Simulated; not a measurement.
Relaxation of hexafluoroethane (intended: SMILES FC(F)(F)C(F)(F)F; torsions set: F1-C2-C5-F6 = 180 deg). Method: PBE0-D3(BJ)/def2-TZVP, restricted.

Input:
```yaml
crystal:
  periodic: [false, false, false]
  atoms:
    - { symbol: F, position_ang: [1.4008, -0.3028, -1.0214] }
    - { symbol: C, position_ang: [0.7677, -0.0665, 0.1213] }
    - { symbol: F, position_ang: [1.2519, 1.0521, 0.6462] }
    - { symbol: F, position_ang: [1.0213, -1.0673, 0.9563] }
    - { symbol: C, position_ang: [-0.7672, 0.0673, -0.1218] }
    - { symbol: F, position_ang: [-1.3993, 0.3037, 1.0223] }
    - { symbol: F, position_ang: [-1.0231, 1.0662, -0.9568] }
    - { symbol: F, position_ang: [-1.2521, -1.053, -0.646] }
basis:
  gaussian: { orbitals: def2-TZVP }
hamiltonian:
  xc: pbe0
  dispersion: d3bj
magnetization:
  spin_polarized: false
relax:
  f_tol: 0.004
  max_steps: 150
  escape_saddle: false
```

Output:

```
[...]
integrals: 0.18 GiB planned
1296 factors; their error is unknown
mean field: 1.60 GiB planned
mean field evaluation 1: about -18362.6225 eV, gradient 5.2e1 eV
mean field evaluation 2: about -18359.1224 eV, gradient 7.3e1 eV
mean field evaluation 4: about -18365.8057 eV, gradient 1.0e0 eV
mean field evaluation 8: about -18365.8624 eV, gradient 5.1e-1 eV
mean field evaluation 16: about -18365.8626 eV, gradient 6.9e-5 eV
mean field -18365.86264304 eV, -674.9330033027 hartree, gradient 2.4e-5 eV, S^2 0.000000; 0 other end points of the search recorded, 0 dependent functions left out
the calculation of the forces begins
reference -18365.86265826 eV, -674.9330038624 hartree; 33, 33 occupied and 215, 215 virtual orbitals, 1296 factors
relax step   1: F+E_penalty+E_count = -18365.96731819 eV  Δ(F+E_penalty+E_count) = +0.000e0 eV  max|allowed force component| = 3.243e-1 eV/Å  Δτ_max = 0.0000 Å  (28 SCF iters, accepted)
these checks for a lower state are left out or cut short: starts, cluster_reference, orbital_swaps, neighbouring_geometries, increment
integrals: 0.18 GiB planned
1296 factors; their error is unknown
mean field: 1.59 GiB planned
mean field -18365.87468169 eV, -674.9334457150 hartree, gradient 8.1e-6 eV, S^2 0.000000; 0 other end points of the search recorded, 0 dependent functions left out
the calculation of the forces begins
reference -18365.87469692 eV, -674.9334462747 hartree; 33, 33 occupied and 215, 215 virtual orbitals, 1296 factors
relax step   2: F+E_penalty+E_count = -18365.97971216 eV  Δ(F+E_penalty+E_count) = -1.239e-2 eV  max|allowed force component| = 4.876e-2 eV/Å  Δτ_max = 0.0181 Å  (31 SCF iters, accepted)
these checks for a lower state are left out or cut short: starts, cluster_reference, orbital_swaps, neighbouring_geometries, increment
integrals: 0.18 GiB planned
1296 factors; their error is unknown
mean field: 1.59 GiB planned
mean field evaluation 32: about -18365.8751 eV, gradient 8.1e-6 eV
mean field -18365.87509291 eV, -674.9334608271 hartree, gradient 8.1e-6 eV, S^2 0.000000; 0 other end points of the search recorded, 0 dependent functions left out
the calculation of the forces begins
reference -18365.87510813 eV, -674.9334613867 hartree; 33, 33 occupied and 215, 215 virtual orbitals, 1296 factors
relax step   3: F+E_penalty+E_count = -18365.98020648 eV  Δ(F+E_penalty+E_count) = -4.943e-4 eV  max|allowed force component| = 6.880e-2 eV/Å  Δτ_max = 0.0035 Å  (32 SCF iters, accepted)
these checks for a lower state are left out or cut short: starts, cluster_reference, orbital_swaps, neighbouring_geometries, increment
integrals: 0.18 GiB planned
1296 factors; their error is unknown
mean field: 1.59 GiB planned
mean field -18365.87515650 eV, -674.9334631642 hartree, gradient 8.1e-6 eV, S^2 0.000000; 0 other end points of the search recorded, 0 dependent functions left out
the calculation of the forces begins
reference -18365.87517173 eV, -674.9334637238 hartree; 33, 33 occupied and 215, 215 virtual orbitals, 1296 factors
relax step   4: F+E_penalty+E_count = -18365.98029207 eV  Δ(F+E_penalty+E_count) = -8.559e-5 eV  max|allowed force component| = 4.877e-3 eV/Å  Δτ_max = 0.0012 Å  (32 SCF iters, accepted)
these checks for a lower state are left out or cut short: starts, cluster_reference, orbital_swaps, neighbouring_geometries, increment
integrals: 0.18 GiB planned
1296 factors; their error is unknown
mean field: 1.60 GiB planned
mean field -18365.87515701 eV, -674.9334631827 hartree, gradient 8.1e-6 eV, S^2 0.000000; 0 other end points of the search recorded, 0 dependent functions left out
the calculation of the forces begins
reference -18365.87517223 eV, -674.9334637423 hartree; 33, 33 occupied and 215, 215 virtual orbitals, 1296 factors
relax step   5: F+E_penalty+E_count = -18365.98029280 eV  Δ(F+E_penalty+E_count) = -7.245e-7 eV  max|allowed force component| = 5.062e-5 eV/Å  Δτ_max = 0.0002 Å  (32 SCF iters, accepted)
integrals: 0.18 GiB planned
1296 factors; their error is unknown
mean field: 1.60 GiB planned
mean field evaluation 64: about -18365.8752 eV, gradient 4.3e-3 eV
mean field -18365.87515701 eV, -674.9334631827 hartree, gradient 8.1e-6 eV, S^2 0.000000; 1 other end points of the search recorded, 0 dependent functions left out
the calculation of the forces begins
reference -18365.87517223 eV, -674.9334637423 hartree; 33, 33 occupied and 215, 215 virtual orbitals, 1296 factors
Total energy: -18365.98030803 eV, -674.9373274114 hartree
Atom 0 at     1.379765    -0.301370    -1.027976 Å, force    -0.000023     0.000011     0.000020 eV/Å
Atom 1 at     0.762261    -0.065677     0.120526 Å, force     0.000051    -0.000018    -0.000008 eV/Å
Atom 2 at     1.232410     1.057194     0.644010 Å, force     0.000002     0.000003    -0.000035 eV/Å
Atom 3 at     1.000309    -1.067012     0.955137 Å, force    -0.000032     0.000007     0.000030 eV/Å
Atom 4 at    -0.762262     0.065601    -0.120500 Å, force    -0.000033    -0.000006    -0.000009 eV/Å
Atom 5 at    -1.379755     0.301421     1.027981 Å, force     0.000020    -0.000028    -0.000003 eV/Å
Atom 6 at    -1.000292     1.066857    -0.955212 Å, force    -0.000006    -0.000003     0.000014 eV/Å
Atom 7 at    -1.232436    -1.057315    -0.643866 Å, force     0.000021     0.000035    -0.000009 eV/Å
Dipole moment:    -0.000001    -0.000000     0.000001 e Å
```

Vibrations at the relaxed geometry, end of the output:

```
Total energy: -18365.98030804 eV, -674.9373274118 hartree
Atom 0 at     1.379765    -0.301370    -1.027976 Å, force    -0.000024    -0.000005     0.000015 eV/Å
Atom 1 at     0.762261    -0.065677     0.120526 Å, force     0.000038    -0.000012    -0.000001 eV/Å
Atom 2 at     1.232410     1.057194     0.644010 Å, force     0.000004    -0.000002    -0.000023 eV/Å
Atom 3 at     1.000309    -1.067012     0.955137 Å, force    -0.000022     0.000020     0.000017 eV/Å
Atom 4 at    -0.762262     0.065601    -0.120500 Å, force    -0.000039    -0.000003     0.000004 eV/Å
Atom 5 at    -1.379755     0.301421     1.027981 Å, force     0.000022    -0.000014    -0.000012 eV/Å
Atom 6 at    -1.000292     1.066857    -0.955212 Å, force    -0.000004     0.000006     0.000023 eV/Å
Atom 7 at    -1.232436    -1.057314    -0.643866 Å, force     0.000025     0.000010    -0.000021 eV/Å
Dipole moment:    -0.000000    -0.000001     0.000000 e Å
Vibrations: 65.67 214.28 214.29 348.41 380.21 380.22 524.52 524.53 621.53 621.53 721.07 820.87 1135.26 1253.60 1253.64 1271.55 1271.59 1425.81 cm⁻¹, zero-point energy 0.808909 eV
```

Outcome: the intended bonds are there; minimum. Bonds are judged by distance (1.2 times the sum of covalent radii, 1.32 for bridging hydrogen, 1.5 where pieces are held stiffly; atoms across a flat four-ring of two O, N, S or halogen bridges, and doubly bridged s-block atoms, are not joined).
